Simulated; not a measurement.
The numbers below are computed, except where a source is named.
Pa II, 90 electrons, occupied as [Rn] 5f2 7s1.75 6d0.25 (fractional occupations, a model configuration). Level of theory: non-relativistic Kohn-Sham, PBE, spin-polarised, spherical densities, point nucleus; open shells are filled with parallel spins first (spin-orbit coupling, left out, can overturn this in heavy ions); relativity is left out, which matters for an element this heavy (a radial shooting solver on a logarithmic mesh with Libxc functionals).

Unscreened Slater integrals over Kohn-Sham orbitals (hartree). They are taken over the spin-up orbitals.

F0(7s,7s): 0.21402
F0(7s,6d): 0.24686
G2(7s,6d): 0.064655
F0(7s,5f): 0.27114
G3(7s,5f): 0.013695
F0(7s,6p): 0.26203
G1(7s,6p): 0.019315
F0(6d,6d): 0.32931
F2(6d,6d): 0.17436
F4(6d,6d): 0.11616
F0(6d,5f): 0.40487
F2(6d,5f): 0.13779
F4(6d,5f): 0.074387
G1(6d,5f): 0.079190
G3(6d,5f): 0.060326
G5(6d,5f): 0.045740
F0(6d,6p): 0.37928
F2(6d,6p): 0.18589
G1(6d,6p): 0.21199
G3(6d,6p): 0.13278
F0(5f,5f): 0.67360
F2(5f,5f): 0.33494
F4(5f,5f): 0.21792
F6(5f,5f): 0.15961
F0(5f,6p): 0.53173
F2(5f,6p): 0.23406
G2(5f,6p): 0.15039
G4(5f,6p): 0.11205
F0(6p,6p): 0.47002
F2(6p,6p): 0.25814

Derived for the open shells (J is the average intra-shell exchange parameter used in DFT+U). 5f: F4/F2 = 0.651, F6/F2 = 0.477, J = (286 F2 + 195 F4 + 250 F6)/6435 = 0.02769 hartree. 6d: Racah B = F2/49 - 5 F4/441 = 0.002241 hartree, C = 35 F4/441 = 0.009219 hartree, C/B = 4.11, F4/F2 = 0.666, J = (F2 + F4)/14 = 0.02075 hartree.

Cost: the run behind this took 0.26 s on one thread (processor not recorded).
